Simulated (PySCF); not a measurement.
Compound: C5H10NOPSi.
SMILES with atom numbers: `[CH3:1][N:2]([CH3:3])[c:4]1[o:5][cH:6][c:7]([SiH3:8])[p:9]1`

Structure used (PBE0-D3(BJ)/def2-SVP), in Å, numbered top down from 1:
```xyz
19
C5H10NOPSi angstrom
C     -2.535    0.801   -0.813
N     -1.770   -0.170   -0.069
C     -2.318   -1.491    0.086
C     -0.431   -0.040    0.091
O      0.065    1.183   -0.147
C      1.404    1.240    0.080
C      1.981    0.083    0.482
Si     3.797   -0.072    0.864
P      0.750   -1.232    0.582
H     -2.588    0.555   -1.891
H     -2.083    1.794   -0.707
H     -3.561    0.841   -0.417
H     -2.087   -2.149   -0.775
H     -3.409   -1.424    0.198
H     -1.904   -1.963    0.992
H      1.833    2.224   -0.105
H      4.443   -1.110    0.004
H      4.016   -0.457    2.292
H      4.456    1.247    0.612
```

Level of theory: PySCF 2.14.0, delta-SCF UKS SCAN, pcX-2 on the ionised atom, pcseg-1 elsewhere, spin-free X2C. Each 1s hole has a ground state of its own, since the core basis sits on the ionised atom alone.

```csv
ionised atom,basis functions,E(ground) (Eh),E(ionised) (Eh)
C1,215,-958.64075,-947.91315
C4,215,-958.64593,-947.90385
C6,215,-958.64550,-947.94555
C7,215,-958.64450,-948.00661
N2,215,-958.65241,-943.74708
O5,215,-958.66874,-938.83787
Si8,226,-958.69363,-890.84659
P9,226,-958.72738,-879.76688
```

Question: Turn these total energies into binding energies.

Answer: E(ionised) − E(ground), at 27.2114 eV a hartree:

```json
{"atom": "C1", "environment": "N-methyl carbon", "difference (Eh)": "10.72760", "binding energy (eV)": "291.91"}
{"atom": "C4", "environment": "aromatic carbon bearing nitrogen", "difference (Eh)": "10.74208", "binding energy (eV)": "292.31"}
{"atom": "C6", "environment": "aromatic CH next to a ring oxygen", "difference (Eh)": "10.69995", "binding energy (eV)": "291.16"}
{"atom": "C7", "environment": "substituted aromatic carbon", "difference (Eh)": "10.63789", "binding energy (eV)": "289.47"}
{"atom": "N2", "environment": "aniline-type nitrogen", "difference (Eh)": "14.90533", "binding energy (eV)": "405.59"}
{"atom": "O5", "environment": "furan-type oxygen", "difference (Eh)": "19.83087", "binding energy (eV)": "539.63"}
{"atom": "Si8", "environment": "SiH3 silicon", "difference (Eh)": "67.84704", "binding energy (eV)": "1846.21"}
{"atom": "P9", "environment": "phosphorus bonded to 2 C", "difference (Eh)": "78.96050", "binding energy (eV)": "2148.62"}
```

Question: How much do the ground-state energies differ, and what would follow from using one of them for all holes?

Answer: They run from -958.7274 Eh (core basis on P9) to -958.6408 Eh (on C1), 0.0866 Eh or 2.36 eV apart, though the state is the same; only basis and grid differ. Pairing the ion of C1 with the ground state of P9 would put its binding energy 2.36 eV too high.

Only 1s holes are shown. One atom of each set of topologically equivalent atoms was ionised and stands for the set; in this conformer not all members are related by symmetry, and their own values weren't computed. Isolated species at its PBE0-D3(BJ)/def2-SVP geometry, gas phase.

Run time: the PySCF run behind this (19 atoms in its input) took 3.2 min on one thread of Intel Xeon Platinum 8488C, with a peak memory of 0.61 GiB. The host was shared, so the time is rough.
